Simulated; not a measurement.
All-electron atom: neutral oxygen in [He] 2s2 2p4.

Method: scalar-relativistic Kohn-Sham, PBEsol, spin-polarised, spherical densities, point nucleus; open shells are filled with parallel spins first; computed with a radial shooting solver on a logarithmic mesh with Libxc functionals.

Energy parts (hartree):
part                      energy
total                  -74.80536
kinetic                 74.67414
electron-nucleus      -177.86554
Hartree                 36.46521
exchange-correlation    -8.07918

Orbitals (lengths in bohr, moments of r in powers of bohr; r(max) is where P^2 peaks):
orbital  occ.  eigenvalue (hartree)    <r^2>  r(max)
1s up       1             -18.84938  0.05417  0.1295
1s down     1             -18.80201  0.05387  0.1293
2s up       1              -0.92068    1.555  0.8688
2s down     1              -0.80199    1.650  0.8801
2p up       3              -0.37411    1.998  0.8095
2p down     1              -0.26089    2.416  0.8372

The highest occupied level is 2p down at -7.099 eV. Summed over all electrons, <r^2> = 11.72 bohr^2, which gives a Langevin (diamagnetic) susceptibility term of -9.29 x 10^-6 cm^3/mol.

Timing: the run behind this took 0.08 s on one thread (processor not recorded).
